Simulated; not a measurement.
Species: Am II. Configuration: [Rn] 5f4 7s1 7p3 (not the ground configuration). Calculated with a radial shooting solver on a logarithmic mesh with Libxc functionals: Dirac Kohn-Sham, PBE, spin-unpolarised, spherical densities, point nucleus; open shells fill j = l - 1/2 first.

X-ray form factor f0, the Fourier transform of the density (f0(0) = 94):

sin(theta)/lambda (1/angstrom)  f0 (electrons)
0.05                                    92.226
0.1                                     88.142
0.15                                    83.628
0.2                                     79.340
0.25                                    75.190
0.3                                     71.115
0.4                                     63.550
0.5                                     57.194
0.6                                     51.916
0.8                                     43.468
1                                       36.951
1.25                                    30.671
1.5                                     25.702
2                                       18.673

Cost: the run behind this took 0.18 s of wall time on one thread (processor not recorded).
